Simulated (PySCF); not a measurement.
# Finite-field polarisability of Li- (lithium, charge -1)

[He] 2s2, closed-shell 1S. All numbers are calculated (PySCF 2.14, scalar relativity by spin-free X2C-1e, in aug-cc-pCVTZ-DK with one added diffuse shell each of s, p, d, f type (8s7p5d3f, 75 functions)). Frozen: 1s2. Energy changes in a uniform field (μhartree):

```tsv
axis	F (au)	HF	MP2	CCSD	CCSD(T)
x	0.00041	-99.598	-93.955	-69.108	-69.108
x	0.00082	-407.909	-390.502	-281.452	-281.452
```

(1) Derive α along x at CCSD(T) from the two fields.

(2) And the mean polarisability at each level?

Answers

(1) With ΔE = −αF²/2 − γF⁴/24, α = −(16 ΔE(F) − ΔE(2F))/(6F²) = 817.2 bohr³.

(2) HF 1176, MP2 1103, CCSD 817.2, CCSD(T) 817.2 bohr³.
